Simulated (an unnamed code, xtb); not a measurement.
Relaxing a trial structure of CH6FGaN+

The starting geometry of this gas-phase singlet has its atoms placed at random.

```yaml
atoms:
  - { symbol: C, position_ang: [-2.1908, -0.9180, 0.4295] }
  - { symbol: F, position_ang: [-0.6784, -0.2146, -1.3916] }
  - { symbol: Ga, position_ang: [-0.3364, 0.3147, 1.0589] }
  - { symbol: N, position_ang: [-0.8010, 2.0885, 1.2338] }
  - { symbol: H, position_ang: [-0.4562, 1.0269, -0.0593] }
  - { symbol: H, position_ang: [0.4067, 2.2980, 1.1148] }
  - { symbol: H, position_ang: [-1.0538, -0.1738, -0.0090] }
  - { symbol: H, position_ang: [1.3494, 0.4950, 1.2256] }
  - { symbol: H, position_ang: [0.5397, -0.8366, -0.2633] }
  - { symbol: H, position_ang: [-1.2127, -1.1157, 1.8747] }
```

Question: One run relaxed it with r2SCAN-D4/def2-SVP. What is a likely outcome?

Answer: It ends as a structure with F2 bridging Ga3 and H9, given below by its coordinates. Distances that change by over a tenth: F2–Ga3 (2.53 → 2.14 Å), Ga3–N4 (1.84 → 2.12 Å), Ga3–H8 (1.70 → 1.52 Å), Ga3–H9 (1.96 → 2.81 Å), N4–H6 (1.23 → 1.02 Å). Contacts that open: Ga3–H5 (1.33 → 2.82 Å), Ga3–H7 (1.38 → 2.63 Å), Ga3–H10 (1.87 → 2.63 Å). Contacts that close: C1–Ga3 (2.31 → 1.92 Å), C1–N4 (3.41 → 1.50 Å), C1–H7 (1.43 → 1.10 Å), C1–H10 (1.76 → 1.10 Å), F2–H9 (1.77 → 0.94 Å), N4–H5 (1.71 → 1.02 Å).

The energy falls by 19.96 eV over 27 steps:

```csv
step,E − E(last) (eV)
1,19.961
4,8.271
7,5.956
10,3.563
13,2.376
15,2.002
18,0.593
21,0.009
24,0.000
27,0.000
```

Final geometry (Å):

```yaml
atoms:
  - { symbol: C, position_ang: [-1.4710, 0.0180, 1.0968] }
  - { symbol: F, position_ang: [0.4658, -0.4997, -1.1608] }
  - { symbol: Ga, position_ang: [0.4004, -0.3720, 0.9748] }
  - { symbol: N, position_ang: [-0.8227, 1.3499, 0.8325] }
  - { symbol: H, position_ang: [-1.0967, 1.7882, -0.0491] }
  - { symbol: H, position_ang: [-0.9309, 2.0317, 1.5862] }
  - { symbol: H, position_ang: [-2.1329, -0.3146, 0.2885] }
  - { symbol: H, position_ang: [1.8949, -0.3960, 1.2731] }
  - { symbol: H, position_ang: [1.2290, -0.5995, -1.6995] }
  - { symbol: H, position_ang: [-1.9693, -0.0417, 2.0717] }
```

From the same start GFN2-xTB ends elsewhere, in pieces: CH5GaN + FH.

From so rough a start the end depends on the optimiser's path, so another program may land elsewhere. The end wasn't checked by frequencies. Run with the unnamed code, 50 s on 2 threads of Intel(R) Xeon(R) 6975P-C (Granite Rapids), on a shared host.
